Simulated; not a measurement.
No25+, configuration [Xe] 4f14 5d9 (the NIST ground configuration).

Calculated with a radial shooting solver on a logarithmic mesh with Libxc functionals: scalar-relativistic Kohn-Sham, PBEsol, spin-polarised, spherical densities, finite nucleus; open shells are filled with parallel spins first (spin-orbit coupling, left out, can overturn this in heavy ions); Fermi nuclear charge, rms radius 5.9 fm (estimated from 0.836 A^(1/3) + 0.57 fm).

Energy parts (hartree):
| part | energy |
|---|---|
| total | -36304.6322 |
| kinetic | 44910.6646 |
| electron-nucleus | -92089.1843 |
| Hartree | 11410.3715 |
| exchange-correlation | -536.4839 |

Orbitals (lengths in bohr, moments of r in powers of bohr; <r^-3> diverges for s and p1/2):
orbital  occ.  eigenvalue (hartree)  <r^-3>      <r>      <r^2>
1s up       1             -5532.202       -  0.01162  0.0001928
1s down     1             -5532.202       -  0.01162  0.0001928
2s up       1             -1097.055       -  0.04871   0.002839
2s down     1             -1097.042       -  0.04871   0.002839
2p up       3             -878.3645   74680  0.04692   0.002707
2p down     3             -878.3534   74680  0.04692   0.002707
3s up       1             -303.3243       -   0.1261    0.01824
3s down     1             -303.3181       -   0.1261    0.01824
3p up       3             -243.9796   18900   0.1328    0.02050
3p down     3             -243.9731   18900   0.1328    0.02050
3d up       5             -200.5252    1886   0.1216    0.01725
3d down     5             -200.5154    1886   0.1216    0.01725
4s up       1             -98.51876       -   0.2696    0.08200
4s down     1             -98.50724       -   0.2696    0.08201
4p up       3             -79.13444    5290   0.2948    0.09863
4p down     3             -79.12369    5290   0.2948    0.09862
4d up       5             -62.53551   492.9   0.3038     0.1060
4d down     5             -62.52288   492.9   0.3038     0.1059
4f up       7             -46.06015   115.2   0.2912    0.09801
4f down     7             -46.04727   115.2   0.2911    0.09796
5s up       1             -39.65831       -   0.5311     0.3145
5s down     1             -39.61299       -   0.5309     0.3143
5p up       3             -33.03026    1549   0.5916     0.3910
5p down     3             -32.97877    1551   0.5914     0.3909
5d up       5             -26.80142   135.6   0.6481     0.4721
5d down     4             -26.74863   135.6   0.6482     0.4723

The highest occupied level is 5d down at -727.87 eV. The density falls to 0.001 e/bohr^3 at r = 1.56 bohr. Spin moment in Bohr magnetons: 1. The electron density at the nucleus is 1.634e+07 e/bohr^3 (large components only).

The run behind this took 0.31 s of wall time on one thread (processor not recorded).
